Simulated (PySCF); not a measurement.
**One molecule, a ladder of functionals, a line**

Molecule: SMILES [F][GeH2][C](=C)C, C$_{3}$H$_{7}$FGe.

Bonds (- single, = double, # triple, : aromatic): C1=C2 1.339 Å, C2-C3 1.498 Å, C2-Ge4 1.937 Å, Ge4-F5 1.752 Å. C1 carries H6, H7; C3 carries H8, H9, H10; Ge4 carries H11, H12. H6 is cis to C3; H7 is trans to C3.

GIAO shieldings (ppm, equivalent atoms averaged) in PySCF 2.14 on the PBE0-D3(BJ)/def2-SVP geometry, basis pcSseg-1, gas phase, non-relativistic:

| functional | exact exchange (%) | σ(C3) | σ(Ge4) | σ(F5) |
| --- | --- | --- | --- | --- |
| BLYP | 0 | 149.4 | 1228.0 | 393.6 |
| BP86 | 0 | 153.8 | 1233.9 | 396.7 |
| PBE | 0 | 154.3 | 1241.8 | 397.3 |
| PBE0 | 25 | 159.6 | 1312.3 | 416.9 |
| mPW1PW91 | 25 | 158.7 | 1306.8 | 416.7 |
| BHandHLYP | 50 | 160.1 | 1368.7 | 429.2 |
| HF | 100 | 168.9 | 1507.8 | 449.7 |

Q: Fit each shielding as a line in the percentage of exact exchange.

A: σ(C3) = 153.3 + 0.16 x (rms 1.9 ppm); σ(Ge4) = 1236.5 + 2.72 x (rms 5.2 ppm); σ(F5) = 398.6 + 0.55 x (rms 3.7 ppm). The functionals also differ in their semilocal parts, which the line can't hold; Hartree–Fock has no correlation at all.

Q: What does the line predict for B3LYP (20 %), and what does the run give?

A: σ(C3): 156.5 predicted, 154.2 computed; σ(Ge4): 1290.9 predicted, 1283.5 computed; σ(F5): 409.6 predicted, 410.5 computed ppm.

Run times: 8 timed runs behind this (inputs of 12 atoms) needed 6.5 to 19 s of wall time each (median 12 s), on one thread of Arm Neoverse V1. For example: HF/pcSseg-1 NMR shielding, 6.5 s; BHandHLYP/pcSseg-1 NMR shielding, 12 s; PBE/pcSseg-1 NMR shielding, 19 s; BLYP/pcSseg-1 NMR shielding, 19 s. The times give a sense of scale, and aren't a controlled comparison. The hosts were shared with other jobs.
